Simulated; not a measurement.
Consider the ligand exchange at the Si–C bond: `B[SiH2][CH]1[NH][AlH]1` + NH₃ → `B[SiH2]N` + `[CH2]1[NH][AlH]1`.

Isolated molecules relaxed with PBE0-D4/def2-TZVP; ΔE leaves out vibrations. CCSD(T)/CBS adds triple-zeta CCSD(T) − MP2 to the extrapolated MP2 energy (def2 sets, frozen cores). This one scheme is used for every species. Functionals use def2-TZVPP. B3LYP here is the variant with VWN-RPA as its local correlation; programs differ in this. Each species was taken in one conformer, which may not be the lowest.

`B[SiH2][CH]1[NH][AlH]1`:

```xyz
12

B    -0.376   -1.250   -1.898
Si   -1.103   -0.227   -0.338
C     0.280   -0.137    0.930
N     1.481    0.727    0.597
Al    0.599    1.534    1.832
H     0.374   -0.739   -2.680
H    -0.555   -2.428   -2.017
H    -1.483    1.177   -0.696
H    -2.300   -0.870    0.281
H     0.518   -1.089    1.414
H     2.072    0.510   -0.186
H     0.494    2.792    2.762
```

NH₃:

Z-matrix (Å, degrees):
```
N
H 1 1.013
H 1 1.013 2 107.1
H 1 1.013 2 107.1 3 -114.5
```

`B[SiH2]N`:

Cartesian coordinates in Å:
```
B 1.320 0.296 0.927
Si 0.009 0.219 -0.584
N -1.507 -0.431 -0.082
H 1.196 -0.349 1.928
H 2.311 0.961 0.830
H 0.727 -0.561 -1.653
H -0.254 1.557 -1.185
H -2.281 -0.474 -0.726
H -1.520 -1.219 0.545
```

`[CH2]1[NH][AlH]1`:

Z-matrix (Å, degrees):
```
C
Al 1 1.919
N 1 1.507 2 58.8
H 1 1.093 2 122.8 3 101.9
H 1 1.093 2 122.8 3 -101.9
H 2 1.571 1 166.1 3 -180.0
H 3 1.005 1 121.0 2 180.0
```

CCSD(T)/CBS gives -0.37 eV.

Another level gave -0.33 eV. Which?
A. B3LYP/def2-TZVPP
B. PBE0/def2-TZVPP
C. PBE0-D4/def2-TZVPP
D. ωB97X-V/def2-TZVPP

C. PBE0-D4 -0.33, B3LYP -0.47, PBE0 -0.38, ωB97X-V -0.43 eV.

Largest T1 diagnostic among the species: 0.015.

The D4 term adds +0.08 eV with B3LYP and +0.05 eV with PBE0; it sums over pairs of atoms, weighted by their polarisabilities, and B3LYP, whose exchange is more repulsive, gets the larger term. In def2-TZVPP, CCSD(T) changes the Hartree–Fock value by +0.23 eV (the triples alone add +0.05 eV) and MP2 changes it by +0.24 eV.

CCSD(T)/CBS has its own doubt, a few kJ/mol and more with outer-core shells, so smaller differences from it don't rank the levels.

Wall times of runs on species here (4 to 12 atoms): PBE0-D4/def2-TZVPP single point (4 runs), 0.46 to 4.4 s each on 2 to 4 threads; wB97X-V/def2-TZVPP single point (4 runs), 1.9 to 11 s each on 2 to 4 threads; PBE0-D4/def2-TZVP relaxation (4 runs), 2.4 to 65 s each on 2 to 4 threads; CCSD(T)/def2-TZVPP single point (4 runs), 1.6 s to 3.3 min each on 2 to 4 threads; PBE0-D4/def2-TZVP vibrational analysis (3 runs), 7.5 to 73 s each on 2 threads. They ran on various AMD EPYC and Arm Neoverse processors. The hosts were shared with other jobs. The program was a development build.
